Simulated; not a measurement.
Values are calculated unless marked as measured or tabulated.
Species: neutral oganesson. Configuration: [Rn] 5f14 6d10 7p6 6f2 (a chosen configuration; the ground configuration is not known).

Level of theory: scalar-relativistic Kohn-Sham, LDA (Slater exchange, VWN5 correlation), spin-polarised, spherical densities, finite nucleus; open shells are filled with parallel spins first (spin-orbit coupling, left out, can overturn this in heavy ions); Fermi nuclear charge, rms radius 6.14 fm (estimated from 0.836 A^(1/3) + 0.57 fm) (a radial shooting solver on a logarithmic mesh with Libxc functionals).

Energy parts (eV):
| part | energy |
|---|---|
| total | -1472916.34 |
| kinetic | 2054161.03 |
| electron-nucleus | -4017992.47 |
| Hartree | 510782.10 |
| exchange-correlation | -19867.00 |

Orbitals (lengths in bohr, moments of r in powers of bohr; <r^-3> diverges for s and p1/2):
orbital,occ.,eigenvalue (eV),<r^-3>,<r>
1s up,1,-222542.1,-,0.008808
1s down,1,-222542.1,-,0.008808
2s up,1,-46604.80,-,0.03709
2s down,1,-46604.80,-,0.03709
2p up,3,-33545.70,150800,0.03877
2p down,3,-33545.70,150800,0.03877
3s up,1,-12676.90,-,0.09766
3s down,1,-12676.90,-,0.09766
3p up,3,-9220.072,40660,0.1093
3p down,3,-9220.067,40660,0.1093
3d up,5,-7354.481,3267,0.1015
3d down,5,-7354.477,3267,0.1015
4s up,1,-3743.237,-,0.2082
4s down,1,-3743.234,-,0.2082
4p up,3,-2627.527,12080,0.2387
4p down,3,-2627.524,12080,0.2387
4d up,5,-1920.220,922.2,0.2470
4d down,5,-1920.217,922.2,0.2470
4f up,7,-1293.460,216.4,0.2331
4f down,7,-1293.455,216.4,0.2331
5s up,1,-1046.498,-,0.4066
5s down,1,-1046.489,-,0.4066
5p up,3,-668.5347,3616,0.4780
5p down,3,-668.5255,3616,0.4780
5d up,5,-405.0173,248.4,0.5352
5d down,5,-405.0091,248.4,0.5352
5f up,7,-168.4288,45.80,0.6109
5f down,7,-168.4194,45.80,0.6109
6s up,1,-235.5314,-,0.8018
6s down,1,-235.5182,-,0.8017
6p up,3,-125.3523,846.2,0.9972
6p down,3,-125.3108,846.7,0.9970
6d up,5,-48.7714,42.72,1.282
6d down,5,-48.6755,42.80,1.281
6f up,2,-0.4446,0.4396,7.888
6f down,0,-0.1839,0.2584,11.39
7p up,3,-15.9573,123.4,2.425
7p down,3,-15.7052,124.3,2.419

The highest occupied level is 6f up at -0.445 eV. The electron density at the nucleus is 7.146e+07 e/bohr^3 (large components only). Summed over all electrons, <r^2> = 253.3 bohr^2, which gives a Langevin (diamagnetic) susceptibility term of -201 x 10^-6 cm^3/mol. Spin moment in Bohr magnetons: 2. The density falls to 0.001 e/bohr^3 at r = 4.73 bohr. The spin density at the nucleus is -5.149 e/bohr^3 (1s 0.110, 2s -0.117, 3s -0.669, 4s 0.363, 5s -0.384, 6s -4.451).

Cost: the calculation behind this took 0.76 s of wall time on one thread (processor not recorded).
